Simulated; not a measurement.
Reactions of `I[SiH]1C=CN1`.

Computed with an electronic-structure code on PBE0-D4/def2-TZVP structures; ΔE is electronic, products minus reactants. CBS: MP2 limit from def2 TZ/QZ plus the TZ coupled-cluster correction, frozen cores. This one scheme is used for every species, atoms too. Functionals use def2-TZVPP. No spin–orbit coupling; open shells (•) take unrestricted orbitals. Spin–orbit coupling would lower the free atoms: a little for C, Si; strongly for I. def2 core potentials past Kr. Bonds to I are less sure, by a few kJ/mol each and by 10 to 20 or more in all where they break to atoms, as the def2 sets lack core-valence functions. Each species was taken in one conformer, which may not be the lowest.

```csv
reaction,CCSD(T)/CBS(def2) (kcal/mol)
`I[SiH]1C=CN1` → `C=C1N[SiH]1I`,22.3
`I[SiH]1C=CN1` + NH₃ → `N[SiH]1C=CN1` + HI,?
`I[SiH]1C=CN1` + H₂ → `C1=C[SiH2]N1` + HI,19.3
`I[SiH]1C=CN1` → 2 C• + 4 H• + I• + N• + Si•,805.3
```

Q: Fill in the missing values. (Estimate.)

A: Computed: `I[SiH]1C=CN1` + NH₃ → `N[SiH]1C=CN1` + HI: +6.4 kcal/mol.

Largest T1 diagnostic: 0.013, for `C1=C[SiH2]N1`.

Wall-clock times of runs on species here (2 to 11 atoms): PBE0-D4/def2-TZVPP single point (7 runs), 0.05 to 5.5 s each; CCSD(T)/def2-TZVPP single point (7 runs), 0.1 s to 4 min each. They ran on 2 to 4 threads of various AMD EPYC, Arm Neoverse and Intel Xeon processors (where recorded). Some hosts were shared, and the program was a development build.
